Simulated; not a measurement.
The numbers below are computed, except where a source is named.
Valence configurations of the radon ion Rn2+. Code: a radial shooting solver on a logarithmic mesh with Libxc functionals. Model: Dirac Kohn-Sham, BLYP, spin-unpolarised, spherical densities, point nucleus; open shells are shared between the two j in proportion to 2j + 1. Energies are relative to [Hg] 6p4; eigenvalues in eV.

\begin{tabular}{lrrrrrr}
valence & E (eV) & e(4f5/2) & e(4f7/2) & e(5d3/2) & e(5d5/2) & e(6p1/2) \\ \hline
[Hg] 6p4 & 0.000 & -239.35 & -232.31 & -68.174 & -63.727 & -28.000 \\
[Xe] 4f14 5d9.5 6s2 6p4.5 & 20.666 & -242.95 & -235.90 & -70.776 & -66.253 & -28.885 \\
[Xe] 4f13 5d10 6s2 6p5 & 220.74 & -262.24 & -255.01 & -75.859 & -71.045 & -30.024 \\
[Xe] 4f14 5d10 6s1 6p5 & 15.272 & -241.08 & -234.04 & -69.729 & -65.262 & -28.813 \\
[Xe] 4f14 5d10 6s1.5 6p4.5 & 7.604 & -240.22 & -233.18 & -68.957 & -64.500 & -28.410 \\
[Xe] 4f14 5d9 6s2 6p5 & 42.233 & -246.55 & -239.50 & -73.362 & -68.762 & -29.759 \\
[Xe] 4f14 5d9 6s1.5 6p5.5 & 50.241 & -247.40 & -240.35 & -74.115 & -69.504 & -30.150 \\
[Xe] 4f14 5d8 6s2 6p6 & 88.058 & -253.79 & -246.73 & -78.489 & -73.734 & -31.471 \\
\end{tabular}

NIST lists [Hg] 6p4 as the ground configuration; this level of theory agrees among the configurations tried. The energies are those of spherical spin-averaged densities, not of single terms.

Run times: 8 timed runs behind this needed 0.2 to 0.21 s of wall time each (median 0.21 s), on one thread (processor not recorded).
